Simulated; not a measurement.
Reactions of C₃H₁₀OSi, SMILES `OCCC[SiH3]`.

Calculated with an electronic-structure code (gas phase, PBE0-D4/def2-TZVP geometries, no zero-point term in ΔE). CCSD(T)/CBS is the MP2 limit (def2-TZVPP, def2-QZVPP) plus CCSD(T) − MP2 in def2-TZVPP, frozen cores. This one scheme is used for every species. Double bonds are as drawn, so ΔE can hold a change between cis and trans. Functionals use def2-TZVPP. B3LYP here is the variant with VWN-RPA as its local correlation; programs differ in this. Elements past krypton have def2 core potentials. For Br, Sb outer-core shells are correlated without core-valence functions, which leaves a few kJ/mol of doubt a bond. Scalar relativity is left out up to krypton. One conformer a species, not always the lowest.

```
                                                   reaction  B3LYP-D4 (kJ/mol)  CCSD/CBS(def2) (kJ/mol)  ωB97M-V (kJ/mol)  PBE0-D4 (kJ/mol)  CCSD(T)/CBS(def2) (kJ/mol)
  `OCCC[SiH3]` + `OBN[SiH3]` → `OBN([SiH3])[SiH3]` + `CCCO`                -56                      -58               -55               -52                         -58
                    `OCCC[SiH3]` + ethane → `CCCCCO` + SiH₄                 33                       31                32                33                          31
                `OCCC[SiH3]` + `BOC` → `BOCCO` + `CC[SiH3]`                 -6                       -7                -6                -6                          -6
  `OCCC[SiH3]` + `C/N=C(/O)F` → `O/C(F)=N/[SiH3]` + `CCCCO`                -86                      -90               -87               -82                         -88
                 `OCCC[SiH3]` + CH₃OH → `COCCO` + `C[SiH3]`                  4                       11                 7                 9                          11
   `OCCC[SiH3]` + `[OH][SbH2]` → `[SiH3][O][SbH2]` + `CCCO`               -110                     -112              -106               -99                        -108
                  `OCCC[SiH3]` + `SS` → `[SiH3]S` + `OCCCS`                -50                      -58               -53               -53                         -57
            `OCCC[SiH3]` + `C=CS` → `C=CSC[SiH3]` + ethanol                 -4                        1                 0                -2                          -1
`OCCC[SiH3]` + `N[SiH](F)Br` → `F[SiH](Br)N[SiH3]` + `CCCO`                -63                      -65               -60               -58                         -64
      `OCCC[SiH3]` + `FC(Cl)Br` → `FC([SiH3])Br` + `OCCCCl`                 -3                       -6                 0                 1                          -4
```

Largest T1 diagnostic: 0.014, for `[OH][SbH2]`.

Wall-clock times of runs on species here (4 to 18 atoms): PBE0-D4/def2-TZVPP single point (29 runs), 0.45 to 5.5 s each on 2 to 4 threads, plus one NVIDIA H100 GPU for one of the runs; wB97M-V/def2-TZVPP single point (29 runs), 2.1 to 17 s each on 2 to 4 threads, plus one NVIDIA H100 GPU for one of the runs; MP2/def2-QZVPP single point (22 runs), 4.6 to 39 s each on 2 to 4 threads, plus one NVIDIA H100 GPU for 2 of the runs; PBE0-D4/def2-TZVP vibrational analysis (19 runs), 9 s to 3.7 min each on 2 to 4 threads. They ran on various AMD EPYC, Arm Neoverse and Intel Xeon processors (where recorded). Some hosts and some GPUs were shared with other jobs. The program was a development build.
